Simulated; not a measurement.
The technetium ion Tc10+, 33 electrons, occupied as [Ar] 3d9 4s2 4p4 (not the ground configuration). Calculated with a radial shooting solver on a logarithmic mesh with Libxc functionals: non-relativistic Kohn-Sham, PBE, spin-polarised, spherical densities, point nucleus; open shells are filled with parallel spins first (spin-orbit coupling, left out, can overturn this in heavy ions); relativity is left out, which matters for an element this heavy.

Radial electron density D(r) = 4 pi r^2 rho(r):

```
   r/bohr * D(r) (the largest magnitude, 66.8, reaches the edge; | marks zero)
 0.002481 |  *
 0.003205 |   *
 0.004107 |      *
 0.005305 |         *
 0.006798 |              *
 0.008781 |                    *
  0.01125 |                           *
  0.01454 |                                  *
  0.01863 |                                        *
  0.02406 |                                           *
  0.03083 |                                          *
  0.03951 |                                       *
  0.05104 |                                     *
  0.06541 |                                        *
  0.08449 |                                                 *
   0.1083 |                                                      *
   0.1399 |                                                *
   0.1792 |                                     *
   0.2315 |                                 *
   0.2967 |                                       *
   0.3832 |                                      *
   0.4911 |                        *
   0.6344 |           *
   0.8129 |       *
    1.042 |      *
    1.346 |  *
    1.724 |*
    2.228 *
    2.854 *
```

D(r) has 3 maxima, at r = 0.0254, 0.109, 0.332 bohr, and minima at 0.0498, 0.217 bohr, inside which lie 2.04, 11.11 electrons.

The calculation behind this needed 0.17 s of wall time on one thread (processor not recorded).
